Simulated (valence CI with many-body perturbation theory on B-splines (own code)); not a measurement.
Level structure of Cf⁷⁶⁺

Method: relativistic CI+MBPT: four valence electrons over a frozen Dirac-Fock core [Ar], radial functions for each j: 9 s, 9 p, 10 d, 8 f, 5 g, 3 h, 1 i, with the one-electron correlation potential Σ1, the two-electron term Σ2, the three-electron term Σ3, Breit, model QED; selected CI, second order for the rest (own B-spline code, finite nucleus).

No measured spectrum was set against this ion. As an estimate, large intervals hold to a few tenths of a per cent, small ones and those within an open d or f shell to about a per cent. Only levels of the ground parity were solved; by the run's estimate the other parity begins above the list, which can be wrong where configurations are misplaced.

Levels 1 to 5 of 5, with energies above the lowest level, (3d3/2^4) J=0. "Leading %" is the weight of the configuration and term that name the level; weights of strongly mixed levels are sums over their largest components and can fall short. In the jj column 3d3/2^4 stands for four electrons in 3d with j = 3/2. Lifetimes count E1, E2, E3, M1 and M2 decay at the calculated energies, and are blank where another channel may lead or the interval is too uncertain; long ones can be off by a factor of two.

```csv
No.,Configuration,Term,J,E (eV),Leading %,Lifetime,g,Leading jj
1,3d⁴,³P,0,0.00,62,,,3d3/2^4 (100 %)
2,3d⁴,⁵D,1,259.85,52,4.89 ns,1.480,3d3/2^3 3d5/2 (100 %)
3,3d⁴,¹G,4,274.47,28,,1.034,3d3/2^3 3d5/2 (100 %)
4,3d⁴,¹D,2,282.62,22,5.89 μs,1.151,3d3/2^3 3d5/2 (99 %)
5,3d⁴,³F,3,286.64,32,,1.071,3d3/2^3 3d5/2 (100 %)
```

The ionisation energy to 3d³ ²D3/2 of the next ion comes out as 10138 eV (NIST: 10140 ± 110 eV (theoretical)). All 5 levels together are meant to be complete up to 298.11 eV.

The run behind this took 34 s on one thread of Intel Xeon 6975P-C (Granite Rapids). The host was shared, so the time is rough.
